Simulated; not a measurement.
Kinetic energies: the exact non-interacting value of the Kohn-Sham orbitals and orbital-free approximations, in hartree. Species: Rn [Rn]; N4+ [He] 2s1; Mn2+ [Ar] 3d5; Re [Xe] 4f14 5d5 6s2; Tl3+ [Xe] 4f14 5d10. Calculated with a radial shooting solver on a logarithmic mesh with Libxc functionals: non-relativistic Kohn-Sham, exchange-only LDA, spin-polarised, spherical densities, point nucleus. Every spin shell is full or empty, so the densities are truly spherical. Functionals are evaluated on that one density, not self-consistently.

| functional | Rn | N4+ | Mn2+ | Re | Tl3+ |
|---|---|---|---|---|---|
| exact | 21852.3 | 47.7069 | 1145.78 | 15772.7 | 18946.8 |
| Thomas-Fermi | 20870 | 42.962 | 1069.8 | 15023 | 18075 |
| TF + vW | 28414 | 87.860 | 1673.6 | 20731 | 24752 |
| TF + vW/9 | 21708 | 47.951 | 1136.9 | 15658 | 18817 |
| LC94 | 21860 | 47.860 | 1145.4 | 15770 | 18950 |
| APBEK | 21865 | 47.838 | 1146.6 | 15774 | 18955 |
| revAPBEK | 21894 | 48.231 | 1149.7 | 15797 | 18980 |
| Pearson | 21677 | 45.813 | 1130.4 | 15632 | 18788 |
| LKT | 25235 | 74.221 | 1437.1 | 18338 | 21945 |

Cost: 5 timed runs behind this took 0.06 to 0.26 s of wall time each (median 0.26 s), on one thread (processor not recorded).
